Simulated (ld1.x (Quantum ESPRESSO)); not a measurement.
**Tc (Z = 43) PAW: all-electron and pseudo phase curves**

```json
{
 "Element": "technetium",
 "Generator": "ld1.x (Quantum ESPRESSO) 7.5",
 "Type": "PAW",
 "Functional": "PBE",
 "Relativity": "fully relativistic",
 "Frozen core": "[Ar] 3d10",
 "Valence charge": "15",
 "Reference configuration": "4s2 4p6 4d5 5s2 5p0",
 "Partial waves": "4s (bound): rcut 1.35, rcutus 1.55 bohr; 5s (bound): rcut 1.35, rcutus 1.55 bohr; 4p (bound): rcut 1.60, rcutus 1.85 bohr; 5p (bound, empty): rcut 1.60, rcutus 1.85 bohr; 4d (bound): rcut 1.25, rcutus 1.40 bohr; 4d channel at -0.15 Ry: rcut 1.25, rcutus 1.40 bohr",
 "Local potential": "all-electron potential smoothed inside 1.15 bohr (lloc = -1)",
 "Core correction": "Bessel-smoothed model core inside 1.15 bohr",
 "Augmentation charge": "BESSEL, radius 1.05 bohr"
}
```

Open shells are filled in proportion to 2j + 1 (rel_dist='average').

The phase is arctan(r·u′/u) with u = r·R(r), unwrapped; energies in Ry, scanned from -7 to 5 Ry. A pole is an energy at which the radial function vanishes at the test radius. The pseudo phase is shifted by a multiple of π to meet the all-electron one at the reference energy, and phase errors are pseudo minus all-electron; the curves can meet again beyond the range given. Levels narrower than the energy grid can be missing from the lists of poles.

**Question.** For each channel, where are the poles, and over which energies does the pseudopotential scatter like the atom?

**Answer.**

```json
{"channel": "s", "radius (bohr)": "2.00", "reference energy (Ry)": "-0.37", "poles, all-electron": "-5.10", "poles, pseudo": "-5.10", "unbroken range about the reference energy with phases within 0.05 rad": "the whole range", "phase error 1 Ry above the reference energy (rad)": "-0.002"}
{"channel": "p1/2", "radius (bohr)": "2.00", "reference energy (Ry)": "-0.11", "poles, all-electron": "-3.00", "poles, pseudo": "-3.00", "unbroken range about the reference energy with phases within 0.05 rad": "below 1.9", "phase error 1 Ry above the reference energy (rad)": "-0.003"}
{"channel": "p3/2", "radius (bohr)": "2.00", "reference energy (Ry)": "-0.10", "poles, all-electron": "-2.72", "poles, pseudo": "-2.73", "unbroken range about the reference energy with phases within 0.05 rad": "below 2.2", "phase error 1 Ry above the reference energy (rad)": "-0.002"}
{"channel": "d3/2", "radius (bohr)": "2.00", "reference energy (Ry)": "-0.50", "poles, all-electron": "0.82", "poles, pseudo": "0.82", "unbroken range about the reference energy with phases within 0.05 rad": "the whole range", "phase error 1 Ry above the reference energy (rad)": "-0.000"}
{"channel": "d5/2", "radius (bohr)": "2.00", "reference energy (Ry)": "-0.48", "poles, all-electron": "0.88", "poles, pseudo": "0.88", "unbroken range about the reference energy with phases within 0.05 rad": "the whole range", "phase error 1 Ry above the reference energy (rad)": "-0.000"}
```

The ghost test of this file was not conclusive.

Phases in the p3/2 channel:

```tsv
E (Ry)	all-electron	pseudo
-7.00	1.343	1.339
-6.74	1.335	1.331
-6.48	1.326	1.322
-6.22	1.315	1.311
-5.96	1.303	1.299
-5.70	1.289	1.285
-5.44	1.271	1.267
-5.18	1.248	1.244
-4.92	1.218	1.214
-4.66	1.174	1.170
-4.40	1.106	1.101
-4.14	0.980	0.974
-3.88	0.681	0.674
-3.62	-0.195	-0.201
-3.36	-1.094	-1.094
-3.10	-1.403	-1.403
-2.84	-1.534	-1.534
-2.58	-1.606	-1.607
-2.32	-1.654	-1.655
-2.06	-1.690	-1.690
-1.80	-1.718	-1.719
-1.54	-1.743	-1.744
-1.28	-1.766	-1.767
-1.02	-1.788	-1.789
-0.76	-1.810	-1.811
-0.50	-1.833	-1.833
-0.24	-1.858	-1.858
0.02	-1.884	-1.884
0.28	-1.914	-1.915
0.54	-1.949	-1.950
0.80	-1.990	-1.991
1.06	-2.039	-2.042
1.32	-2.099	-2.105
1.58	-2.177	-2.188
1.84	-2.278	-2.299
2.10	-2.414	-2.452
2.36	-2.598	-2.668
2.62	-2.844	-2.958
2.88	-3.145	-3.302
3.14	-3.459	-3.632
3.40	-3.732	-3.894
3.66	-3.942	-4.083
3.92	-4.098	-4.218
4.18	-4.212	-4.317
4.44	-4.298	-4.391
4.70	-4.365	-4.448
4.96	-4.417	-4.494
```

The calculation behind this took 4 s (wall time) on one thread (processor not recorded).
